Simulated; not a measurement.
Reactions of CH7OPSi, SMILES `C[SiH](O)P`.

Program: an electronic-structure code. Geometries: PBE0-D4/def2-TZVP. ΔE: electronic, gas phase. CBS: MP2 limit from def2 TZ/QZ plus the TZ coupled-cluster correction, frozen cores. This one scheme is used for every species. DFT in def2-TZVPP. For Se outer-core shells are correlated without core-valence functions, which leaves a few kJ/mol of doubt a bond. Scalar relativity is left out up to krypton. One conformer a species, not always the lowest.

| reaction | B2PLYP (kcal/mol) |
| --- | --- |
| `C[SiH](O)P` + `N[SiH](O)F` → `C[Si@H](O)N[Si@@H](O)F` + PH₃ | -14.9 |
| `C[SiH](O)P` + `CC` → `CC[SiH](O)P` + CH₄ | 2.0 |
| `C[SiH](O)P` → `C[Si]O` + PH₃ | 46.3 |
| `C[SiH](O)P` + H₂ → `C[SiH2]P` + H₂O | 17.5 |
| `C[SiH](O)P` + `PBS` → `PBSP` + `C[SiH2]O` | 4.4 |
| `C[SiH](O)P` + `[SeH][SiH2][SeH]` → `P[Se][SiH2][SeH]` + `C[SiH2]O` | 0.9 |
| `C[SiH](O)P` + `O[SiH2]O` → `O[SiH2]OP` + `C[SiH2]O` | 8.1 |
| `C[SiH](O)P` + CH₃NH₂ → `CN[SiH](C)O` + PH₃ | -12.3 |
| `C[SiH](O)P` + `[SiH3][SeH]` → `P[SiH2][SeH]` + `C[SiH2]O` | -0.1 |
| `C[SiH](O)P` + CH₃OH → `CO[SiH](C)O` + PH₃ | -24.0 |

(1) Give the CCSD(T)/CBS values in the same order. (An estimate is asked.)

Largest T1 diagnostic: 0.016, for `PBSP`.

## Answers

(1) Computed: -14.9, 1.1, 49.1, 17.2, 5.0, 1.3, 9.6, -11.7, -0.2, -22.6 kcal/mol.

Wall times of runs on species here (2 to 15 atoms): PBE0-D4/def2-TZVPP single point (24 runs), 0.05 to 19 s each on 2 to 4 threads, plus one NVIDIA H100 GPU for 2 of the runs; PBE0-D4/def2-TZVP vibrational analysis (20 runs), 0.15 s to 7.7 min each on 2 to 4 threads. They ran on various AMD EPYC, Arm Neoverse and Intel Xeon processors (where recorded). Some hosts and some GPUs were shared, and the program was a development build.
